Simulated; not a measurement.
Input (B3LYP-D3(BJ)/def2-TZVP):

Input:
```yaml
crystal:
  periodic: [false, false, false]
  atoms:
    - {symbol: Sb, position_ang: [0.08197534, -0.04034180, 0.76859749]}
    - {symbol: F, position_ang: [0.94210563, 1.67806480, -0.40725161]}
    - {symbol: F, position_ang: [-1.03030712, -1.60122635, -0.41472802]}
basis:
  gaussian:
    orbitals: def2-TZVP
hamiltonian:
  xc: b3lyp
  dispersion: d3bj
total_charge: -1
relax: {f_tol: 0.002, max_steps: 150}
```

End of the output:

```
reference -11978.54557067 eV, -440.2034303722 hartree; 21, 21 occupied and 91, 91 virtual orbitals, 748 factors
relax step   5: F+E_penalty+E_count = -11978.60950435 eV  Δ(F+E_penalty+E_count) = -2.609e-3 eV  max|allowed force component| = 9.072e-3 eV/Å  Δτ_max = 0.0302 Å  (33 SCF iters, accepted)
these checks for a lower state are left out or cut short: starts, cluster_reference, orbital_swaps, neighbouring_geometries, increment
integrals: 0.03 GiB planned
748 factors; their error is unknown
mean field: 0.31 GiB planned
mean field -11978.54527930 eV, -440.2034196645 hartree, gradient 1.0e-5 eV, S^2 0.000000; 0 other end points of the search recorded, 0 dependent functions left out
the calculation of the forces begins
reference -11978.54546806 eV, -440.2034266013 hartree; 21, 21 occupied and 91, 91 virtual orbitals, 748 factors
relax step   6: F+E_penalty+E_count = -11978.60941294 eV  Δ(F+E_penalty+E_count) = +9.140e-5 eV  max|allowed force component| = 5.796e-2 eV/Å  Δτ_max = 0.0036 Å  (34 SCF iters, rejected (line search))
these checks for a lower state are left out or cut short: starts, cluster_reference, orbital_swaps, neighbouring_geometries, increment
integrals: 0.03 GiB planned
748 factors; their error is unknown
mean field: 0.31 GiB planned
mean field evaluation 64: about -11978.5454 eV, gradient 5.7e-3 eV
mean field -11978.54538078 eV, -440.2034233942 hartree, gradient 1.0e-5 eV, S^2 0.000000; 0 other end points of the search recorded, 0 dependent functions left out
the calculation of the forces begins
reference -11978.54556959 eV, -440.2034303326 hartree; 21, 21 occupied and 91, 91 virtual orbitals, 748 factors
relax step   7: F+E_penalty+E_count = -11978.60951260 eV  Δ(F+E_penalty+E_count) = -8.256e-6 eV  max|allowed force component| = 3.440e-4 eV/Å  Δτ_max = 0.0013 Å  (34 SCF iters, accepted)
integrals: 0.03 GiB planned
748 factors; their error is unknown
mean field: 0.31 GiB planned
mean field -11978.54538078 eV, -440.2034233942 hartree, gradient 1.0e-5 eV, S^2 0.000000; 1 other end points of the search recorded, 0 dependent functions left out
the calculation of the forces begins
reference -11978.54556959 eV, -440.2034303326 hartree; 21, 21 occupied and 91, 91 virtual orbitals, 748 factors
Total energy: -11978.60970141 eV, -440.2057871335 hartree
Atom 0 at     0.094052    -0.047720     0.880909 Å, force     0.000033    -0.000017     0.000291 eV/Å
Atom 1 at     0.711140     1.307788    -0.464235 Å, force    -0.000218    -0.000327    -0.000145 eV/Å
Atom 2 at    -0.811418    -1.223571    -0.470056 Å, force     0.000185     0.000344    -0.000146 eV/Å
Dipole moment:     0.057441    -0.035785     0.537018 e Å
```
